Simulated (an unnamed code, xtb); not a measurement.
PBE against B3LYP (VWN5) for [SbCl4]+, multiplicity 1. Each level is taken at its own relaxed geometries (xtb for GFN2-xTB; the unnamed code for the rest; where no basis is named, def2-TZVP with def2 ECPs; DFT functionals carry a dispersion term only where D3 is named).

The structure compared is the lowest at B3LYP (VWN5) among those that both levels reach and that pass the checks made (modes over 15 cm⁻¹, clear bonding, no singlet with degenerate open orbitals and, where defined, T1 under 0.022 for singlets or 0.03 for open shells and <S²> within 0.1 of the pure value). Its geometry at B3LYP (VWN5):

```xyz
5

Sb     0.0000     0.0000     0.0000
Cl     1.8066    -0.5933    -1.2263
Cl     0.6421     0.4411     2.1243
Cl    -0.9490     1.8466    -0.8996
Cl    -1.4997    -1.6944     0.0016
```
Charge +1, spin multiplicity 1.

```tsv
quantity	GFN2-xTB	PBE	B3LYP (VWN5)	PBE − B3LYP (VWN5)
lost Sb–Cl; formed Cl–Cl (bonds: 1 Cl–Cl, 3 Cl–Sb) (C1) above [Cl][Sb+]([Cl])([Cl])[Cl] (Td) (kcal/mol)	-	21.5	21.6	0.0
mean Cl–Sb bond (Å)	2.295	2.266	2.263	+0.003
highest mode (cm⁻¹)	342	419	425	-6
harmonic zero-point energy (kcal/mol)	2.51	3.15	3.22	-0.07
```

A dash: that level gave no like point that passes the checks.

Energy differences are electronic, without zero-point terms. The ab initio and DFT runs are restricted. Only some starts were tried; other isomers or loose complexes may lie lower. Modes are matched by rank, not by symmetry. 

B3LYP (VWN5) is itself an approximate functional, so these are differences between two approximations. Differences are taken before rounding.
Bonds are judged by distance (1.2 times the sum of covalent radii, 1.32 for bridging hydrogen, 1.5 where pieces are held stiffly; atoms across a flat four-ring of two O, N, S or halogen bridges, and doubly bridged s-block atoms, are not joined).
